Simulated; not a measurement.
Calculated with an electronic-structure code (gas phase, PBE0-D4/def2-TZVP geometries, no zero-point term in ΔE). CCSD(T)/CBS is the MP2 limit (def2-TZVPP, def2-QZVPP) plus CCSD(T) − MP2 in def2-TZVPP, frozen cores. This one scheme is used for every species. Double bonds are as drawn, so ΔE can hold a change between cis and trans. DFT in def2-TZVPP. HSE06 is defined as in plane-wave codes. One conformer a species, not always the lowest.

Reaction (ligand exchange at the Si–N bond): `N[SiH2]/C=C/[SiH3]` + HCl → `[SiH3]/C=C/[SiH2]Cl` + NH₃

`N[SiH2]/C=C/[SiH3]`:

Cartesian coordinates in Å:
```
N -1.764 1.604 1.091
Si -1.944 0.117 0.261
C -0.342 -0.643 -0.331
C 0.855 -0.080 -0.132
Si 2.460 -0.820 -0.713
H -1.457 1.646 2.048
H -1.605 2.470 0.606
H -2.814 0.350 -0.925
H -2.606 -0.851 1.177
H -0.386 -1.594 -0.867
H 0.885 0.871 0.405
H 2.181 -2.104 -1.409
H 3.374 -1.071 0.435
H 3.163 0.104 -1.646
```

HCl:

Cartesian coordinates in Å:
```
Cl 0.276 0.406 0.409
H -0.276 -0.406 -0.409
```

`[SiH3]/C=C/[SiH2]Cl`:

```xyz
12

Si    1.392    0.368    1.823
C    -0.047    0.048    0.679
C     0.055    0.029   -0.655
Si   -1.408   -0.274   -1.752
Cl   -1.096   -1.958   -2.897
H     1.126    1.566    2.664
H     2.613    0.591    1.005
H     1.598   -0.792    2.730
H    -1.026   -0.137    1.124
H     1.028    0.205   -1.113
H    -1.628    0.847   -2.698
H    -2.608   -0.494   -0.910
```

NH₃:

Z-matrix (Å, degrees):
```
N
H 1 1.013
H 1 1.013 2 107.1
H 1 1.013 2 107.1 3 -114.5
```

| level | ΔE (kcal/mol) | difference from CCSD(T)/CBS |
| --- | --- | --- |
| r2SCANh-D4 | -12.4 | -0.1 |
| r2SCAN0-D4 | -12.3 | 0.0 |
| BHLYP-D4 | -12.0 | 0.3 |
| ωB97X-V | -12.0 | 0.3 |
| ωB97M-V | -12.0 | 0.3 |
| PBE-QIDH | -12.4 | -0.1 |
| revPBE | -13.6 | -1.3 |
| BLYP | -12.3 | 0.0 |
| r2SCAN | -12.5 | -0.2 |
| HSE06 | -12.7 | -0.4 |
| BHLYP | -11.9 | 0.4 |
| CAM-B3LYP | -11.1 | 1.2 |
| RPA@PBE/def2-TZVPP | -11.2 | 1.1 |
| CCSD/def2-SVP | -11.0 | 1.3 |
| MP2/def2-QZVPP | -12.7 | -0.4 |
| MP2/CBS(def2) | -13.1 | -0.8 |
| CCSD(T)/CBS | -12.3 | 0 |

Largest T1 diagnostic among the species: 0.011.

At CCSD(T), def2-SVP lies +1.3 kcal/mol from the extrapolated value and def2-TZVPP +0.8 kcal/mol. Leaving LDA and LC-ωPBE aside and taking each functional with its dispersion term where it has one, the values, not all of them listed here, spread over 1.6 kcal/mol, from PBE-D4 to CAM-B3LYP-D4. LDA lies +2.5 kcal/mol from PBE without D4.

CCSD(T)/CBS has its own doubt, a few kJ/mol and more with outer-core shells, so smaller differences from it don't rank the levels.

Wall-clock times of runs on species here (2 to 14 atoms): PBE-D4/def2-TZVPP single point (4 runs), 0.25 to 3 s each; CAM-B3LYP-D4/def2-TZVPP single point (4 runs), 0.25 to 4.6 s each; B3LYP-D4/def2-TZVPP single point (4 runs), 0.25 to 6.5 s each; wB97X-V/def2-TZVPP single point (4 runs), 0.6 to 9.5 s each; PBE0-D4/def2-TZVP relaxation (4 runs), 0.65 to 45 s each; CCSD(T)/def2-TZVPP single point (4 runs), 0.25 s to 14 min each. They ran on 2 to 4 threads of AMD EPYC 7R13 or Arm Neoverse V2 (where recorded). Some hosts were shared, so the times are rough. The program was a development build.
